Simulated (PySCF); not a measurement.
This PySCF input asks for the NMR shieldings of `[S-]C1(C2CCC2)CC1`, [C$_{7}$H$_{11}$S]-; the geometry comes from GFN2-xTB.

```python
import basis_set_exchange as bse
import numpy as np
from pyscf import gto, dft
from pyscf.prop import nmr

atoms = """
S     0.679031    1.776692   -1.236240
C     1.010546    0.391279   -0.173083
C    -0.218640   -0.290094    0.389656
C    -1.306509   -0.690685   -0.623750
C    -2.371794   -0.103848    0.309016
C    -1.256433    0.620911    1.070519
C     2.192524   -0.498738   -0.468383
C     2.226522    0.422190    0.719308
H     0.074034   -1.131113    1.031394
H    -1.188716   -0.097185   -1.529663
H    -1.391320   -1.748949   -0.876727
H    -3.132476    0.524584   -0.155102
H    -2.864720   -0.868285    0.914678
H    -1.122004    1.643105    0.718644
H    -1.301537    0.602621    2.160611
H     2.109712   -1.565586   -0.285169
H     2.813831   -0.247902   -1.316633
H     2.168139   -0.018616    1.709670
H     2.870004    1.288871    0.664118
"""
names = dict.fromkeys(["S", "C", "H"], "pcSseg-1")
basis = {el: gto.basis.parse(bse.get_basis(n, elements=[el], fmt="nwchem")) for el, n in names.items()}
mol = gto.M(atom=atoms, basis=basis, charge=-1, verbose=0)
mf = dft.RKS(mol, xc="PBE0")
mf.grids.level = 2
mf.grids.alignment = dft.numint.BLKSIZE   # the property module wants whole blocks of grid points
mf.conv_tol = 1e-9
mf.kernel()

calc = nmr.RKS(mf)   # GIAO
C = mf.mo_coeff
Co = C[:, mf.mo_occ > 0]
resp = mf.gen_response(singlet=True, hermi=2)
def vind(x):   # induced exchange potential for any number of trial vectors
    d = np.einsum("pi,xij,qj->xpq", C, 2 * x.reshape(-1, C.shape[1], Co.shape[1]), Co, optimize=True)
    return np.einsum("xpq,pi,qj->xij", resp(d - d.transpose(0, 2, 1)), C, Co, optimize=True).ravel()
mo1, _ = nmr.rhf.solve_mo1(calc, with_cphf=vind)
sigma = calc.kernel(mo1)
for i, s in enumerate(sigma):   # ppm
    w = np.linalg.eigvalsh((s + s.T) / 2)
    print("%2d %-2s iso %8.1f  s11 %8.1f  s22 %8.1f  s33 %8.1f" % (i, mol.atom_pure_symbol(i), w.mean(), *w))
```

Q: What are the results?

A: 
```
 0 S  iso    650.1  s11    490.8  s22    524.5  s33    935.0
 1 C  iso    155.0  s11    131.6  s22    131.7  s33    201.7
 2 C  iso    136.5  s11    120.0  s22    130.6  s33    158.9
 3 C  iso    162.4  s11    145.4  s22    158.5  s33    183.4
 4 C  iso    168.0  s11    157.2  s22    169.2  s33    177.8
 5 C  iso    162.5  s11    145.4  s22    158.5  s33    183.5
 6 C  iso    164.6  s11    114.2  s22    178.4  s33    201.1
 7 C  iso    164.6  s11    114.2  s22    178.4  s33    201.1
 8 H  iso     30.4  s11     25.5  s22     31.1  s33     34.6
 9 H  iso     27.6  s11     22.9  s22     29.3  s33     30.8
10 H  iso     30.6  s11     26.1  s22     28.3  s33     37.5
11 H  iso     30.4  s11     26.4  s22     27.3  s33     37.5
12 H  iso     30.5  s11     27.4  s22     27.8  s33     36.3
13 H  iso     27.6  s11     22.9  s22     29.3  s33     30.8
14 H  iso     30.6  s11     26.1  s22     28.3  s33     37.5
15 H  iso     31.8  s11     25.4  s22     29.6  s33     40.3
16 H  iso     31.7  s11     25.3  s22     29.8  s33     39.8
17 H  iso     31.8  s11     25.4  s22     29.6  s33     40.3
18 H  iso     31.7  s11     25.3  s22     29.8  s33     39.8
```

These numbers come from an equivalent density-fitted implementation of the same equations, which agrees with the script to about 0.01 ppm for H and up to a few tenths of a ppm for heavy atoms, so last digits may differ.

Q: Turn these shieldings into chemical shifts. Referencing at the same level of theory: CS2 for $^{33}$S (σ = 503.73 ppm); $^{13}$C (σ = 186.93 ppm) and $^{1}$H (σ = 31.72 ppm) against TMS.

A: Averaging equivalent atoms: S 0: -146; C 2: 50.4; C 1: 32.0; C 3/5: 24.5; C 6/7: 22.4; C 4: 18.9; H 9/13: 4.07; H 11: 1.35; H 8: 1.34; H 12: 1.23; H 10/14: 1.07; H 16/18: 0.06; H 15/17: -0.04 ppm. 

Size and cost of the density-fitted run: 198 basis functions, 40 s wall time on 1 thread of an Intel Xeon Platinum 8488C, shared host; peak memory 0.9 GiB.
